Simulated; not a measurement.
Species: LiH, charge -1, multiplicity 2. SMILES: [LiH-]

Atoms: Li1, H2. Bonds: Li1-H2.

Optimised bond lengths (Å) and angles (degrees) at several levels: SVWN5/def2-TZVP with the program; PBE/def2-TZVP with the program; r2SCAN/def2-TZVP with the program; B3LYP-D3(BJ)/def2-TZVP with the program; PBE0/def2-TZVP with the program.

```tsv
coordinate	SVWN5/def2-TZVP	PBE/def2-TZVP	r2SCAN/def2-TZVP	B3LYP-D3(BJ)/def2-TZVP	PBE0/def2-TZVP
Li1-H2	[?]	1.711	1.721	1.696	1.706
```

Problem. Some entries are withheld; supply them.

Solution. 
- Li1-H2, SVWN5/def2-TZVP: 1.707
